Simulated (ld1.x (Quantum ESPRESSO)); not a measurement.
Building the RRKJ potential for plutonium (PBEsol, scalar-relativistic).

ld1.x (Quantum ESPRESSO) 7.5 was run on this input:

```
&input
   title='Pu', zed=94., rel=1, dft='PBESOL', iswitch=3,
   config='[Rn] 5f5.5 6d0.5 7s2 7p0',
   nld=4, rlderiv=3.65, eminld=-4.0, emaxld=5.0, deld=0.02
 /
 &inputp
   pseudotype=2, tm=.false., rho0=0.02, lloc=2,
   nlcc=.true., new_core_ps=.true.,
   file_pseudopw='Pu.UPF', file_wfcaegen='ae.wfc', file_wfcncgen='nc.wfc', file_beta='beta', file_chi='chi'
 /
4
7S  1  0   2.00   0.00  3.35  3.35  0.0
6P  2  1   6.00   0.00  2.65  2.65  0.0
5F  4  3   5.50   0.00  1.65  1.65  0.0
6D  3  2   0.50   0.00  2.95  2.95  0.0
 &test
   configts(1)='5f5.5 6p6 6d0.5 7s2 7p0'
 /
```

Command:

```bash
ld1.x < Pu.in > Pu.out
```

The program printed (shortened: banner, matrices, multipoles, cross overlaps and the repeated all-electron block are left out):

```
[... start of the log left out ...]
     s(3D/3D) =  1.000000  <r> =   0.1347  <r2> =    0.0212  r(max) =   0.1115
     s(5S/5S) =  1.000000  <r> =   0.6387  <r2> =    0.4559  r(max) =   0.6106
     s(5P/5P) =  1.000000  <r> =   0.7207  <r2> =    0.5827  r(max) =   0.6748
     s(4D/4D) =  1.000000  <r> =   0.3463  <r2> =    0.1379  r(max) =   0.3188
     s(6S/6S) =  1.000000  <r> =   1.4094  <r2> =    2.2199  r(max) =   1.2927
     s(5D/5D) =  1.000000  <r> =   0.8425  <r2> =    0.8060  r(max) =   0.7647
     s(4F/4F) =  1.000000  <r> =   0.3405  <r2> =    0.1354  r(max) =   0.2744
     s(6P/6P) =  1.000000  <r> =   1.7618  <r2> =    3.5021  r(max) =   1.5593
     s(5F/5F) =  1.000000  <r> =   1.3850  <r2> =    2.4432  r(max) =   0.9819
     s(6D/6D) =  1.000000  <r> =   3.4047  <r2> =   14.1958  r(max) =   2.3850
     s(7S/7S) =  1.000000  <r> =   4.0066  <r2> =   18.1862  r(max) =   3.4271
     s(7P/7P) =  1.000000  <r> =   6.1454  <r2> =   43.6752  r(max) =   4.9864

     ------------------------ End of All-electron run ------------------------

     --------------------- Generating NC pseudopotential ---------------------

      Generating local pot.: lloc=2, matching radius rcloc =   2.9500

      Computing core charge for nlcc:

       r > 1.10 : true rho core
      Core charge pseudized with two Bessel functions
      Integrated core pseudo-charge :  27.43
     Message from routine compute phi:
     negative determinant

      ld=   0.028045 f2ae -0.238696 faenor  0.343312
           0        1294        1293   100.15362105061992

 %%%%%%%%%%%%%%%%%%%%%%%%%%%%%%%%%%%%%%%%%%%%%%%%%%%%%%%%%%%%%%%%%%%%%%%%%%%%%%
     Error in routine compute_chi (1):
     n is too large
 %%%%%%%%%%%%%%%%%%%%%%%%%%%%%%%%%%%%%%%%%%%%%%%%%%%%%%%%%%%%%%%%%%%%%%%%%%%%%%

     stopping ...
```

The run stopped because near the origin the numerical χ = (ε − T − V_loc)φ did not join its small-r series within 0.05 bohr.

The run took about 0.28 s on one core of a shared server CPU.
